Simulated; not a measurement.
Relaxation of C$_{2}$H$_{4}$BCl (8 atoms, charge 0, multiplicity 1), to a largest force component of 0.015 eV/Å in at most 40 steps.

These are results of RHF/def2-SVP, not measurements.

```xyz
8
Properties=species:S:1:pos:R:3:forces:R:3
B 0.015 1.378 -0.084 0.02 -0.52 -0.02
C 0.254 -0.106 -0.409 0.10 -0.69 -0.11
C -0.202 -1.088 0.372 0.03 0.59 -0.08
Cl 0.039 -2.755 0.058 0.03 -0.30 -0.03
H 0.438 2.204 -0.793 0.28 0.66 -0.48
H -0.590 1.671 0.872 -0.46 0.27 0.72
H 0.811 -0.397 -1.292 0.03 -0.03 -0.05
H -0.765 -0.907 1.276 -0.03 0.01 0.04
```

Problem. Where does it end, and by what steps?

Solution. The forces met the threshold. After 5 steps the energy has fallen by 0.041 eV; H5 moved furthest, 0.05 Å.

```csv
step,energy less start (eV),largest force component (eV/Å),accepted
0,0.0000,0.721,yes
1,-0.0364,0.292,yes
2,-0.0403,0.087,yes
3,-0.0403,0.079,yes
4,-0.0391,0.118,no
5,-0.0411,0.006,yes
```

```xyz
8
Properties=species:S:1:pos:R:3
B 0.015 1.367 -0.084
C 0.274 -0.123 -0.437
C -0.196 -1.076 0.363
Cl 0.018 -2.768 0.091
H 0.426 2.250 -0.783
H -0.607 1.640 0.906
H 0.830 -0.421 -1.319
H -0.760 -0.869 1.262
```

Whether the end is a true minimum wasn't checked by a vibrational analysis.

Time of the run: 24 s on 1 thread of Intel(R) Xeon(R) Processor @ 2.50GHz (Skylake/Cascade Lake), on a shared host, peak memory 0.15 GiB.
